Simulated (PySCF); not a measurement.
Geometry (Å), atoms numbered from 1 in this order:
```xyz
20

C    -3.1085   -0.5377    0.0861
C    -1.7158   -0.5062   -0.4944
O    -0.8057   -0.2060    0.5292
C     0.5390   -0.2524    0.1571
C     1.3754   -0.2089    1.4419
O     2.7140    0.0927    1.1190
Si    2.8493    0.9565   -0.3192
C     1.0105    0.9064   -0.7371
H    -3.1760   -1.2927    0.8833
H    -3.3674    0.4396    0.5196
H    -3.8477   -0.7810   -0.6910
H    -1.4627   -1.4852   -0.9523
H    -1.6552    0.2475   -1.3046
H     0.7499   -1.2091   -0.3679
H     0.9390    0.5596    2.1079
H     1.3344   -1.1733    1.9715
H     3.7389    0.2362   -1.2771
H     3.3910    2.3302   -0.1016
H     0.5311    1.8370   -0.3869
H     0.7656    0.7698   -1.7998
```

Geometry: PBE0-D3(BJ)/def2-SVP; GIAO absolute shieldings from PySCF, gas phase, non-relativistic, averaged over equivalent atoms.

At CAM-B3LYP/pcSseg-1 (203 basis functions, 48 s wall time on 1 thread of an Arm Neoverse V1, shared host):
```json
{"atoms": "C4", "σ (ppm)": "101.1"}
{"atoms": "C5", "σ (ppm)": "108.5"}
{"atoms": "C2", "σ (ppm)": "115.6"}
{"atoms": "C1", "σ (ppm)": "164.9"}
{"atoms": "C8", "σ (ppm)": "166.5"}
{"atoms": "O3", "σ (ppm)": "268.4"}
{"atoms": "O6", "σ (ppm)": "314.3"}
{"atoms": "Si7", "σ (ppm)": "336.7"}
{"atoms": "H18", "σ (ppm)": "26.29"}
{"atoms": "H17", "σ (ppm)": "26.44"}
{"atoms": "H16", "σ (ppm)": "27.17"}
{"atoms": "H14", "σ (ppm)": "27.71"}
{"atoms": "H13", "σ (ppm)": "27.78"}
{"atoms": "H15", "σ (ppm)": "27.90"}
{"atoms": "H12", "σ (ppm)": "28.29"}
{"atoms": "H20", "σ (ppm)": "29.98"}
{"atoms": "H9/H10/H11", "σ (ppm)": "30.07"}
{"atoms": "H19", "σ (ppm)": "30.50"}
```

Q: What do these become at PBE0/pcSseg-1?

A: 
```
     atoms  σ at PBE0/pcSseg-1  change
        C4               103.7    +2.6
        C5               111.4    +2.9
        C2               118.1    +2.5
        C1               167.0    +2.1
        C8               168.8    +2.3
        O3               265.8    -2.6
        O6               311.9    -2.4
       Si7               342.5    +5.8
       H18               26.10   -0.19
       H17               26.24   -0.20
       H16               27.13   -0.04
       H14               27.60   -0.11
       H13               27.72   -0.06
       H15               27.84   -0.06
       H12               28.23   -0.06
       H20               29.86   -0.12
H9/H10/H11               30.04   -0.03
       H19               30.39   -0.11
```

The largest change is at Si7 (silicon bonded to C, O, 2 H, in a 5-membered ring). Cost: 203 basis functions, 40 s wall time on 1 thread of an Arm Neoverse V1, shared host. The order of the carbon signals is the same at both levels.
